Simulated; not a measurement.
Species: C₂H₃ (charge +1, singlet). It need not be the lowest isomer of its formula. 
Structure (B3LYP-D3(BJ)/def2-TZVP minimum search):
```xyz
5

C     -0.6093    -0.0715    -0.0082
C      0.6086    -0.0774     0.0055
H     -1.6878    -0.0752    -0.0204
H      1.6870    -0.0915     0.0174
H      0.0049     1.0601     0.0193
```
Charge +1, spin multiplicity 1.

Basis-set convergence of Hartree-Fock and CCSD(T) correlation energies (hartree) with the program. Cores are frozen in the correlated levels unless marked. Spin-orbit coupling is left out. Non-relativistic.

```tsv
basis	functions	E(HF)	E(corr, CCSD(T))
cc-pVDZ	43	-77.08620	-0.27759
cc-pVTZ	102	-77.11041	-0.32975
cc-pVQZ	200	-77.11543	-0.34565
```

Extrapolating the two largest sets (X = 3 and 4) as X^-3: E(corr) = (64·(-0.34565) - 27·(-0.32975))/37 = -0.3573 Eh, an estimate of the basis-set limit. The largest set recovers 96.8 % of it, the smallest 77.7 %.
